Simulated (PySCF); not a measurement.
**Cost of response and excited-state runs on SMILES C#C\C=C/C(Cl)=C/C=C/C, C9H9Cl**

Bonds (- single, = double, # triple, : aromatic): C1#C2, C2-C3, C3=C4, C4-C5, C5-Cl6, C5=C7, C7-C8, C8=C9, C9-C10. C1 carries H11; C3 carries H12; C4 carries H13; C7 carries H14; C8 carries H15; C9 carries H16; C10 carries H17, H18, H19. Stereochemistry as in C#C\C=C/C(Cl)=C/C=C/C.

PySCF with density fitting, on 1 thread of an Arm Neoverse V2, shared host. Command: `OMP_NUM_THREADS=1 python excited_run.py task.json out`

Question: How long does each of these runs take, and how much memory?
- vibronic structure, HSE06/6-31G*; Tamm-Dancoff; 10 K; 1 bright states
- vibronic structure, B3LYP/6-31G*; full response; writes grids

Answer: 
```csv
run,level,basis functions,wall time,peak memory (GiB)
vibronic structure,HSE06/6-31G*,162,50 s,1.1
vibronic structure,B3LYP/6-31G*,162,44 s,0.99
```
Times from a shared host are rough.
